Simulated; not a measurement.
All-electron atom: Ru38+ in [He] 2p2 3s2 (not the ground configuration). All-electron calculation, scalar-relativistic Kohn-Sham, LDA (Slater exchange, VWN5 correlation), spin-polarised, spherical densities, point nucleus; open shells are filled with parallel spins first (spin-orbit coupling, left out, can overturn this in heavy ions). Program: a radial shooting solver on a logarithmic mesh with Libxc functionals.

Radial electron density D(r) = 4 pi r^2 rho(r):

```
   r/bohr * D(r) (the largest magnitude, 50.3, reaches the edge; | marks zero)
 0.002183 |   *
 0.002709 |     *
 0.003362 |       *
 0.004173 |          *
 0.005179 |              *
 0.006428 |                    *
 0.007978 |                          *
 0.009901 |                                  *
  0.01219 |                                         *
  0.01513 |                                                *
  0.01878 |                                                     *
   0.0233 |                                                      *
  0.02892 |                                                   *
   0.0359 |                                            *
  0.04455 |                                   *
  0.05529 |                            *
  0.06862 |                        *
  0.08517 |                       *
   0.1057 |                    *
   0.1312 |              *
   0.1628 |        *
   0.2021 |     *
   0.2508 |       *
   0.3113 |        *
   0.3863 |      *
   0.4794 | *
    0.595 *
   0.7385 *
   0.9166 *
```

D(r) has 2 maxima, at r = 0.0222, 0.299 bohr, and minima at 0.200 bohr, inside which lie 4.09 electrons.

The calculation behind this needed 0.12 s of wall time on one thread (processor not recorded).
